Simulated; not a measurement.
Q: Name a neutral molecule of C, F, O, Si and H with HOMO–LUMO gap (PBE/def2-TZVPP) between 4.90 and 5.20 eV and HOMO energy (B3LYP/def2-TZVPP) between -8.15 and -7.85 eV (PBE0-D4/def2-TZVP geometry).

A: `C=C[Si@@H](OC)O[Si@H](F)OC` (5.16 eV, -7.93 eV). Other molecules can fit too; these were computed, each in one conformer that needn't be the lowest.

B3LYP here is the variant with VWN-RPA as its local correlation; programs differ in this.

Wall time of a run on this molecule: PBE0-D4/def2-TZVP relaxation, 1.7 min. It ran on one NVIDIA H100 GPU, with 4 threads (processor not recorded). Shared GPU; development build.
